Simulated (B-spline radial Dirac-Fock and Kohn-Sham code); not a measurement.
Scattering functions of Sn³⁷⁺

System: tin as Sn³⁷⁺, configuration [Ne] 3s2 3p1.

Method: Dirac-Fock orbitals of the configuration average with a finite nucleus. Computed with an atomic code on a B-spline grid. f₀ is the Fourier transform of the spherical electron density, S the Waller-Hartree incoherent function, and s = sin θ/λ. The electron scattering factor follows from the Mott-Bethe formula f_e = 0.023934 Å⁻¹·(Z − f₀)/s².

```csv
s (Å⁻¹),f₀,S,f_e (Å)
0,13.000,0.000,–
0.05,12.992,0.011,354.298
0.06,12.989,0.016,246.063
0.08,12.980,0.029,138.443
0.1,12.969,0.045,88.630
0.12,12.955,0.065,61.571
0.15,12.930,0.102,39.432
0.18,12.900,0.146,27.406
0.23,12.837,0.235,16.814
0.28,12.760,0.345,11.369
0.35,12.629,0.527,7.301
0.43,12.449,0.773,4.861
0.53,12.182,1.124,3.222
0.66,11.778,1.628,2.100
0.82,11.214,2.277,1.381
1.01,10.491,3.027,0.927
1.25,9.565,3.876,0.619
1.54,8.519,4.739,0.419
1.9,7.410,5.637,0.282
2.35,6.307,6.632,0.189
2.91,5.211,7.740,0.127
3.6,4.074,8.885,0.085
4.44,2.965,9.936,0.057
```

f₀ starts at the number of electrons, 13, and has fallen to half at s ≈ 2.27 Å⁻¹. The sum of ⟨r²⟩ over the electrons is 0.4231 bohr². For an ion f_e diverges as s goes to zero, because of the net charge.
